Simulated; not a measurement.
Compare A (`NC#C[SiH3]`) with its isomer B (`C1=C[SiH2]N1`).

Program: an electronic-structure code. Geometries: PBE0-D4/def2-TZVP. ΔE: electronic, gas phase. CBS: MP2 limit from def2 TZ/QZ plus the TZ coupled-cluster correction, frozen cores. DFT in def2-TZVPP. B3LYP here is the variant with VWN-RPA as its local correlation; programs differ in this. One conformer a species, not always the lowest.

**Question.** Which is lower in electronic energy at CCSD(T)/CBS, and by how much? (Best estimate.)

**Answer.** The calculation gave: B, by 20.2 kcal/mol.

**Question.** Give E(B) − E(A) in kcal/mol with ωB97M-V, B3LYP-D4, HF/def2-TZVPP, MP2/def2-TZVPP, B2PLYP, LDA (SPW92), BLYP-D4. (Best estimate.)

**Answer.** The program gave: ωB97M-V -20.7, B3LYP-D4 -16.9, HF/def2-TZVPP -14.0, MP2/def2-TZVPP -19.4, B2PLYP -16.9, LDA (SPW92) -24.9, BLYP-D4 -15.3. None reverses the order clearly.

**Question.** Does the order hold for the free energy at 298.15 K (harmonic terms from PBE0-D4)? (Best estimate.)

**Answer.** The calculation gave: Yes: G(B) − G(A) = -15.3 kcal/mol, for one conformer each. Modes under 60 cm⁻¹, often nearly free rotors, make the harmonic entropy too high.

Largest T1 diagnostic: 0.013.

Leaving LDA and LC-ωPBE aside and taking each functional with its dispersion term where it has one, the values, not all of them listed here, spread over 6.8 kcal/mol, from PBE-QIDH to BLYP-D4. LDA lies −5.0 kcal/mol from PBE without D4. From r2SCAN to r2SCAN0 (25 % exact exchange), in def2-TZVPP and without D4, E(B) − E(A) moves by −1.3 kcal/mol.

Wall-clock times of runs on species here (9 atoms): BLYP-D4/def2-TZVPP single point (2 runs), 2.4 to 4.1 s each; B3LYP-D4/def2-TZVPP single point (2 runs), 4.6 to 8 s each; wB97M-V/def2-TZVPP single point (2 runs), 12 to 21 s each; PBE0-D4/def2-TZVP vibrational analysis (2 runs), 2 to 3.4 min each. They ran on 2 threads of Arm Neoverse N1 or Arm Neoverse V1. The hosts were shared with other jobs. The program was a development build.
